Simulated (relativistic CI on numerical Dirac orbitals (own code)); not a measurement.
# Electric-dipole transitions in Pa11+

Computed by Dirac-Coulomb-Breit CI, separate exchange-only KLI orbitals for each configuration, a model potential for QED, unscaled Slater integrals (own radial code, finite nucleus).

CI space (outside the closed core [Xe] 4f14): 5d10.6s2, 5d10.6s.6p, 5d10.6s.5f, 5d10.6s.6d, 5d10.6s.6f, 5d9.6s2.5f, 5d10.6p.6d, 5d10.6s.6g, 5d10.5f.6d, 5d10.6s.7s, 5d9.6s2.6p, 5d10.6s.7p, 5d9.6s2.5g, 5d10.5g.6p, 5d10.6s.5g, 5d10.5f.5g, 5d10.6s.7d, 5d10.6s.8s, 5d10.6p.6g, 5d10.6d.6f, 5d10.6p2, 5d9.5f.6p2, 5d10.5f2, 5d9.5f3, 5d10.5f.6p, 5d9.5f2.6p, 5d10.6d2, 5d9.5f.6d2, 5d10.6f2, 5d9.5f.6f2, 5d10.5g2, 5d9.5f.5g2. Double excitations out of closed p, d and f shells are left out; levels of such configurations are missing from the list, as are those of other unlisted configurations, and high levels can miss mixing partners. Some configurations lack a partner that the ground configuration has and come out too high, among them 5d9.6s2.6p, 5d9.6s2.5g.

| λ vac (Å) | Lower | Upper | A (s⁻¹) | E lower (cm⁻¹) | E upper (cm⁻¹) |
| --- | --- | --- | --- | --- | --- |
| 95.621 | 5d10.6s2 1S_0 [1] | 5d9.6s2.5f 1P°_1 [136] | 4.59e+12 | 0 | 1045793 |
| 132.75 | 5d10.6s.5f 3F°_4 [8] | 5d10.6s.6g 3G_5 [132] | 7.80e+10 | 289900 | 1043213 |
| 134.13 | 5d10.6s.5f 1F°_3 [9] | 5d10.6s.6g 1G_4 [135] | 7.71e+10 | 300232 | 1045778 |
| 177.90 | 5d10.6s.5f 3F°_2 [6] | 5d10.6s.5g 3G_3 [111] | 1.88e+11 | 283098 | 845221 |
| 178.63 | 5d10.6s.5f 3F°_3 [7] | 5d10.6s.5g 3G_4 [110] | 1.78e+11 | 285173 | 844996 |
| 180.22 | 5d10.6s.5f 3F°_4 [8] | 5d10.6s.5g 3G_5 [109] | 2.05e+11 | 289900 | 844763 |
| 180.69 | 5d10.6s.5f 1F°_3 [9] | 5d10.6s.5g 1G_4 [114] | 1.89e+11 | 300232 | 853665 |
| 183.06 | 5d10.5f.6p 3F_3 [22] | 5d10.5g.6p 1G°_4 [145] | 8.69e+10 | 560719 | 1106994 |
| 183.21 | 5d10.5f.6p 3G_3 [13] | 5d10.5g.6p 3H°_4 [127] | 9.46e+10 | 460477 | 1006309 |
| 183.55 | 5d10.5f.6p 3F_2 [14] | 5d10.5g.6p 3G°_3 [130] | 9.05e+10 | 468826 | 1013644 |
| 184.51 | 5d10.5f.6p 3G_4 [24] | 5d10.5g.6p 3G°_5 [146] | 7.37e+10 | 565910 | 1107879 |
| 185.16 | 5d10.5f.6p 3G_5 [25] | 5d10.5g.6p 3H°_6 [149] | 6.90e+10 | 572006 | 1112093 |
| 186.09 | 5d10.5f.6p 3D_3 [27] | 5d10.5g.6p 3F°_4 [148] | 8.97e+10 | 574379 | 1111746 |
| 186.14 | 5d10.5f.6p 3G_4 [16] | 5d10.5g.6p 3H°_5 [129] | 1.07e+11 | 474014 | 1011234 |
| 186.20 | 5d10.5f.6p 3D_3 [15] | 5d10.5g.6p 3F°_4 [128] | 1.07e+11 | 472641 | 1009708 |
| 186.71 | 5d10.5f2 3H_4 [30] | 5d10.5f.5g 3I°_5 [166] | 1.52e+11 | 591054 | 1126658 |
| 187.27 | 5d10.5f2 1I_6 [41] | 5d10.5f.5g 1K°_7 [188] | 2.13e+11 | 620814 | 1154807 |
| 187.34 | 5d10.5f2 3H_5 [32] | 5d10.5f.5g 3I°_6 [168] | 1.51e+11 | 596487 | 1130275 |
| 187.66 | 5d10.5f2 1G_4 [37] | 5d10.5f.5g 1H°_5 [183] | 1.08e+11 | 610855 | 1143739 |
| 188.47 | 5d10.5f2 3H_6 [34] | 5d10.5f.5g 3I°_7 [171] | 1.72e+11 | 601916 | 1132505 |
| 188.78 | 5d10.5f2 3F_4 [36] | 5d10.5f.5g 3G°_5 [173] | 9.56e+10 | 603135 | 1132844 |
| 246.34 | 5d10.6s.6p 3P°_2 [4] | 5d10.6s.7s 3S_1 [43] | 5.63e+10 | 243659 | 649595 |
| 267.30 | 5d10.6s.6p 3P°_0 [2] | 5d10.6s.6d 3D_1 [17] | 4.43e+10 | 137830 | 511947 |
| 272.95 | 5d10.6s.6p 3P°_1 [3] | 5d10.6s.6d 3D_2 [18] | 6.82e+10 | 149000 | 515363 |
| 294.20 | 5d10.6p2 3P_0 [10] | 5d10.6p.6d 3D°_1 [49] | 5.43e+10 | 347478 | 687385 |
| 295.07 | 5d10.6p2 1D_2 [11] | 5d10.6p.6d 3F°_3 [62] | 3.41e+10 | 437238 | 776136 |
| 295.13 | 5d10.5f.6p 3G_3 [13] | 5d10.5f.6d 3H°_4 [75] | 3.47e+10 | 460477 | 799306 |
| 296.26 | 5d10.5f.6p 3G_4 [16] | 5d10.5f.6d 3H°_5 [85] | 3.09e+10 | 474014 | 811561 |
| 339.79 | 5d10.6s.6d 3D_1 [17] | 5d10.6s.6f 3F°_2 [82] | 5.68e+10 | 511947 | 806249 |
| 339.98 | 5d10.6s.5f 3F°_2 [6] | 5d10.5f.6p 3D_1 [29] | 3.16e+10 | 283098 | 577231 |
| 344.27 | 5d10.6s.6d 3D_2 [18] | 5d10.6s.6f 3F°_3 [80] | 2.84e+10 | 515363 | 805832 |
| 349.48 | 5d10.6s.6p 1P°_1 [5] | 5d10.6s.6d 1D_2 [21] | 4.46e+10 | 270037 | 556173 |
| 349.58 | 5d10.6s.6p 3P°_2 [4] | 5d10.6s.6d 3D_3 [20] | 4.44e+10 | 243659 | 529720 |
| 352.89 | 5d10.6s.6p 3P°_2 [4] | 5d10.6p2 3P_2 [19] | 2.81e+10 | 243659 | 527030 |
| 353.31 | 5d10.6s.6d 3D_3 [20] | 5d10.6s.6f 3F°_4 [87] | 7.63e+10 | 529720 | 812755 |
| 354.48 | 5d10.6s.5f 3F°_4 [8] | 5d10.5f.6p 3G_5 [25] | 1.97e+10 | 289900 | 572006 |
| 356.21 | 5d10.6s.5f 3F°_3 [7] | 5d10.5f.6p 3G_4 [24] | 1.49e+10 | 285173 | 565910 |
| 370.32 | 5d10.6s2 1S_0 [1] | 5d10.6s.6p 1P°_1 [5] | 2.70e+10 | 0 | 270037 |
| 385.44 | 5d10.6p2 3P_1 [12] | 5d10.6p.6d 3P°_2 [51] | 2.45e+10 | 437255 | 696695 |
| 385.98 | 5d10.6p2 1D_2 [11] | 5d10.6p.6d 3F°_3 [50] | 1.51e+10 | 437238 | 696317 |
| 386.02 | 5d10.6s.6d 1D_2 [21] | 5d10.5f.6d 1F°_3 [89] | 2.12e+10 | 556173 | 815227 |
| 386.03 | 5d10.5f.6p 1G_4 [28] | 5d10.5f.6d 1H°_5 [103] | 1.73e+10 | 575398 | 834445 |
| 388.32 | 5d10.5f.6p 3G_4 [24] | 5d10.5f.6d 3G°_5 [96] | 1.74e+10 | 565910 | 823430 |
| 394.08 | 5d10.5f.6p 3G_5 [25] | 5d10.5f.6d 3H°_6 [97] | 2.58e+10 | 572006 | 825764 |
| 416.98 | 5d10.6s.5f 3F°_4 [8] | 5d10.6s.6d 3D_3 [20] | 9.84e+09 | 289900 | 529720 |

Terms are leading LS components. Brackets give the number of a level in order of energy, since labels repeat. The list gives strong lines, with weight on those to low levels, without lines whose two gauges differ by over a factor of 2.5, among the lowest 400 of 5434 levels, so that lines to higher ones, which can be the strongest, are missing. Levels whose partners in the same complex of configurations lie outside the list can be far off, and so can their lines. Rates are taken at the computed energies, electric ones in the length gauge.

At this charge transitions that keep the count of f electrons are usually good to a few per cent. Levels and lines within the n = 5 or 6 shells can be off by up to 10 % or somewhat more, and those that change n by about 2 %, since core polarisation is missing. Levels that differ in their count of f electrons can be misplaced by several ten thousand cm⁻¹, since the correlation energy of f electrons is missing or only estimated; rates across such gaps can be off by orders of magnitude.

**Question.** From the table, what is the radiative lifetime of 5d10.6s.6d 3D_3?

**Answer.** The listed rates from this level add up to about 5.42e+10 s⁻¹, 99 % of its decay; with all channels τ = 1.83e-11 s.

LS names give the leading component of a level, which can be under half, so a name can repeat, a term be missing and a line seem to break the LS rules.

The calculation behind this needed 12 s (wall time) on one thread of Arm Neoverse V1. The host was shared with other jobs, which can slow a run.
